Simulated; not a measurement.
Reaction (substitution at a C–O bond): `CC(C)[O][AlH2]` + `[OH][Ga]([Br])[O][SiH3]` → `CC(C)[O][Ga]([Br])[O][SiH3]` + `[OH][AlH2]`

Gas-phase electronic energies from the program, PBE0-D4/def2-TZVP geometries. CCSD(T)/CBS is the MP2 limit (def2-TZVPP, def2-QZVPP) plus CCSD(T) − MP2 in def2-TZVPP, frozen cores. This one scheme is used for every species. DFT in def2-TZVPP. For Br, Ga outer-core shells are correlated without core-valence functions, which leaves a few kJ/mol of doubt a bond. Scalar relativity is left out up to krypton. One conformer a species, not always the lowest.

```
  level  ΔE (eV)
BLYP-D4    -0.08
LC-ωPBE    -0.02
```

Problem. What does CCSD(T)/CBS give? (Best estimate.)

Solution. Computed: -0.09 eV. The listed levels differ from it by 0.01, 0.07 eV.

Largest T1 diagnostic among the species: 0.012.

Leaving LDA and LC-ωPBE aside and taking each functional with its dispersion term where it has one, the values, not all of them listed here, spread over 0.04 eV, from BLYP-D4 to ωB97M-V. In def2-TZVPP, CCSD(T) changes the Hartree–Fock value by −0.10 eV (the triples alone add −0.02 eV) and MP2 changes it by −0.11 eV.

CCSD(T)/CBS has its own doubt, a few kJ/mol and more with outer-core shells, so smaller differences from it don't rank the levels.

Wall-clock times of runs on species here: PBE0-D4/def2-TZVP vibrational analysis (3 runs), 22 s to 4.1 min each. They ran on 2 to 4 threads of AMD EPYC 7R13 or Arm Neoverse V1 (where recorded), plus one NVIDIA H100 GPU for one of the runs. Some shared hosts and GPUs; development build.
